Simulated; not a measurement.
Values are calculated unless marked as measured or tabulated.
All-electron atom: Fm XXXII in [Xe] 4f14 5d1. Level of theory: scalar-relativistic Kohn-Sham, PBE, spin-unpolarised, spherical densities, point nucleus (a radial shooting solver on a logarithmic mesh with Libxc functionals).

Normalised radial functions P(r) = r R(r), r in bohr:

```
   r/bohr * 4p (the largest magnitude, 2.02, reaches the edge; | marks zero)
 0.001731                             *
  0.00229                             |*
 0.003006                             |*
 0.003977                             | *
 0.005221                             |  *
 0.006908                             |   *
 0.009067                             |    *
    0.012                             |      *
  0.01575                             |         *
  0.02083                             |           *
  0.02735                             |           *
  0.03618                             |         *
   0.0475                             |   *
  0.06284                        *    |
  0.08249               *             |
   0.1091            *                |
   0.1433                      *      |
   0.1895                             |           *
   0.2488                             |                         *
   0.3292                             |                          *
   0.4321                             |               *
   0.5717                             |     *
   0.7504                             |*
   0.9929                             *
    1.303                             *
    1.724                             *
    2.263                             *
    2.995                             *
```

4p: eigenvalue -2301.3 eV, 2 radial nodes at r = 0.0542, 0.160 bohr, <r> = 0.302 bohr, 90 % of the charge inside 0.435 bohr.

The calculation behind this took 0.15 s (wall time) on one thread (processor not recorded).
